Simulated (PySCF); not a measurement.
## (Me)3Hf-O-SiH3: computed shieldings and shifts

(Me)3Hf-O-SiH3, C3H12HfOSi, point group C1.

Geometry:
| atom | x (Å) | y (Å) | z (Å) |
| --- | --- | --- | --- |
| Hf1 | -0.291 | 0.021 | -0.232 |
| C2 | -0.664 | 2.156 | -0.702 |
| C3 | -2.190 | -0.840 | 0.528 |
| C4 | 0.196 | -0.989 | -2.146 |
| O5 | 1.167 | -0.154 | 1.044 |
| Si6 | 2.410 | -0.302 | 2.135 |
| H7 | 0.245 | 2.683 | -1.046 |
| H8 | -1.055 | 2.718 | 0.166 |
| H9 | -1.416 | 2.245 | -1.509 |
| H10 | -2.096 | -1.415 | 1.465 |
| H11 | -2.928 | -0.036 | 0.712 |
| H12 | -2.634 | -1.516 | -0.228 |
| H13 | 0.512 | -2.040 | -2.014 |
| H14 | -0.691 | -0.998 | -2.809 |
| H15 | 1.005 | -0.475 | -2.696 |
| H16 | 2.063 | 0.410 | 3.402 |
| H17 | 3.658 | 0.292 | 1.569 |
| H18 | 2.652 | -1.745 | 2.438 |

GIAO calculations in PySCF 2.14.0 with density-fitted response routines on the PBE0-D3(BJ)/def2-SVP structure: isolated species, scalar relativity only through the core potential, equivalent atoms averaged; basis pcSseg-1 (def2-TZVP on Hf).

Task: Give the isotropic shieldings (ppm) with PBE0, wB97X-D.

Result: 
```csv
atoms,environment,PBE0,wB97X-D
Si6,"silicon bonded to O, 3 H",390.8,392.6
O5,"oxygen bonded to Hf, Si",111.5,120.5
C2/C3/C4,"carbon bonded to Hf, 3 H",154.3,155.9
H16/H17/H18,hydrogen on a silicon bonded to O,26.05,26.28
H7/H8/H9/H10/H11/H12/H13/H14/H15,hydrogen on a carbon bonded to Hf,30.78,30.94
HOMO–LUMO gap (eV),–,7.01,10.69
```

Task: And the chemical shifts, against references computed in the same way?

Result: 
```tsv
atoms	nucleus, reference	PBE0	wB97X-D
Si6	$^{29}$Si, TMS	-38.8	-39.6
O5	$^{17}$O, H2O	223.0	212.7
C2/C3/C4	$^{13}$C, TMS	30.1	28.6
H16/H17/H18	$^{1}$H, TMS	5.21	5.10
H7/H8/H9/H10/H11/H12/H13/H14/H15	$^{1}$H, TMS	0.48	0.44
```

Task: Which part of the shielding of Si6 depends on the functional?

Result: Diamagnetic: PBE0 878, wB97X-D 878 ppm; paramagnetic: PBE0 -488, wB97X-D -486 ppm. The diamagnetic part, set mainly by inner electrons, hardly moves; the paramagnetic part goes with low-lying magnetically allowed excitations and carries the spread.

Hf is described by an effective core potential, so it has no shielding of its own here; spin–orbit effects on the atoms bonded to it, which can be large, are absent, and the values of these neighbours are rough. Experimental scales use liquid or dissolved standards, which lie at an offset from isolated H2O (liquid H2O: subtract about 36 ppm).

Wall times with 18 atoms in the input: wB97X-D/pcSseg-1 Hf:def2-TZVP NMR shielding, 40 s; PBE0/pcSseg-1 Hf:def2-TZVP NMR shielding, 44 s. They ran on one thread of Arm Neoverse V1. This isn't a like-for-like benchmark. The hosts were shared with other jobs.
